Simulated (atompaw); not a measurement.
Logarithmic derivatives: nickel, PAW (atompaw)

- Element: Ni (Z = 28)
- Generator: atompaw 4.2.0.5
- Type: PAW
- Functional: PBE
- Relativity: scalar-relativistic
- Frozen core: [Ar]
- Valence charge: 10
- Reference configuration: 3d8 4s1.5 4p0.5
- Partial waves: 4s (bound): rc 2.20 bohr; 4s channel at 2.45 Ry: rc 2.10 bohr; 4p (bound): rc 2.20 bohr; 4p channel at 1.05 Ry: rc 2.20 bohr; 3d (bound): rc 0.90 bohr; 3d channel at -0.3 Ry: rc 0.90 bohr
- Local potential: bessel scheme, radius 2.05 bohr
- Core correction: smooth core density matched at 1.55 bohr
- Augmentation charge: besselshape compensation charge, radius 1.75 bohr; PAW radius 2.20 bohr; waves and projectors: custom polynom vanderbiltortho

The phase is arctan(r·u′/u) with u = r·R(r), unwrapped; energies in Ry, scanned from -3 to 5 Ry. A pole is an energy at which the radial function vanishes at the test radius. The pseudo phase is shifted by a multiple of π to meet the all-electron one at the reference energy, and phase errors are pseudo minus all-electron; the curves can meet again beyond the range given. Levels narrower than the energy grid can be missing from the lists of poles.

For each channel, where are the poles, and over which energies does the pseudopotential scatter like the atom?

| channel | radius (bohr) | reference energy (Ry) | poles, all-electron | poles, pseudo | unbroken range about the reference energy with phases within 0.05 rad | phase error 1 Ry above the reference energy (rad) |
| --- | --- | --- | --- | --- | --- | --- |
| s | 2.22 | -0.46 | 2.47 | 2.47 | the whole range | -0.000 |
| p | 2.22 | -0.13 | 3.72 | 3.65 | the whole range | -0.000 |
| d | 2.22 | -0.73 | -0.54 | -0.54 | the whole range | +0.000 |

Phases in the s channel:

| E (Ry) | all-electron | pseudo |
| --- | --- | --- |
| -3.00 | 1.242 | 1.241 |
| -2.52 | 1.194 | 1.194 |
| -2.04 | 1.122 | 1.122 |
| -1.56 | 1.002 | 1.001 |
| -1.08 | 0.765 | 0.765 |
| -0.60 | 0.226 | 0.226 |
| -0.12 | -0.607 | -0.607 |
| 0.36 | -1.095 | -1.095 |
| 0.84 | -1.313 | -1.313 |
| 1.32 | -1.429 | -1.429 |
| 1.80 | -1.501 | -1.502 |
| 2.28 | -1.554 | -1.554 |
| 2.76 | -1.595 | -1.595 |
| 3.24 | -1.631 | -1.631 |
| 3.72 | -1.665 | -1.666 |
| 4.20 | -1.700 | -1.702 |
| 4.68 | -1.739 | -1.744 |

Time and hardware: the atompaw run behind this took 23 s of wall time on one thread (processor not recorded).
